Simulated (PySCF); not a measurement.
**NMR problem set**

One averaged value for each set of equivalent atoms, relativity neglected, single conformer, gas phase. GIAO PBE0/pcSseg-1 shieldings; geometry from GFN2-xTB; PySCF 2.14.

Chemical shifts δ = σref − σ; ¹H (σref 31.72), ¹³C (σref 186.93) vs TMS, all at this level. Splittings of carbon signals by F and P are missing where no couplings were computed. Where no couplings were computed, multiplicities follow the n + 1 count of equivalent neighbours, and m marks all less simple cases (inequivalent or close neighbours, rings, F or P nearby). Shifts are as computed. Against solution values, carbons near 30 ppm lie about +3 ppm off and those near 130 ppm about +5 ppm (rms about the fit 2.1 ppm; single classes can miss by 10 ppm). Of 1328 compounds with measured shifts, 309 miss one by over three times the rms of a fit or turn the order of signals round; such compounds aren't used in these exercises. Signals without a measured value on file couldn't be tested in this way; 1H shifts scatter by 0.2 ppm about their fit, and single ones miss by 0.5 ppm. OH and NH positions are gas-phase values without hydrogen bonding to other molecules.

Task: C$_{4}$H$_{8}$F$_{2}$. ¹H NMR (400 MHz, computed): δ 4.54 (m, 2H), 1.45 (m, 6H). ¹³C{¹H} NMR (computed): δ 95.0, 90.8, 26.1. What is it?

Result: `CC(C)(F)CF`. Rings plus π bonds: 0. 3 carbon signals for 4 carbons: some carbons are equivalent by symmetry or fast rotation. Carbon types of the structure: 1 × C, 1 × CH2, 2 × CH3, which accounts for all hydrogens. δC 95.0: fully substituted sp3 carbon bonded to F; the inductive effect lowers its shielding. δC 90.8: sp3 CH2 bonded to F; pulled downfield by the heteroatom. δC 26.1: methyl carbon; saturated and bonded to C and H only. δH 4.54: hydrogen on an sp3 CH2 bonded to F; its carbon carries F, which withdraws density.

The data come from this structure; uniqueness wasn't tested.

Task: C$_{4}$H$_{5}$F$_{2}$N. ¹H NMR (400 MHz, computed): δ 11.62 (br s, 1H), 7.97 (m, 1H), 7.17 (m, 1H), 5.65 (m, 2H). ¹³C{¹H} NMR (computed): δ 168.8, 164.4, 126.5, 77.5. Give a structure.

Result: `C(/C=N\[H])(=C\F)CF`. Rings plus π bonds: 2 (no ring in the answer). 4 carbon signals for 4 carbons: no two carbons are equivalent. Carbon types of the structure: 1 × C, 2 × CH, 1 × CH2, leaving 1 H on heteroatoms. δC 168.8: alkene CH. δC 126.5: fully substituted alkene carbon; the olefinic region. δC 77.5: allylic sp3 CH2 bonded to F; deshielded by the electronegative neighbour. δH 11.62: hydrogen on an imine nitrogen; labile proton, position sensitive to the medium.

This is the structure that produced the data.

Timing: of two timed runs behind this (PBE0/pcSseg-1 NMR shielding; inputs of 12 to 14 atoms), the shorter needed 18 s of wall time and the longer 29 s, on one thread of Arm Neoverse N1 or Intel Xeon Platinum 8488C. The hosts were shared, so the times are rough.
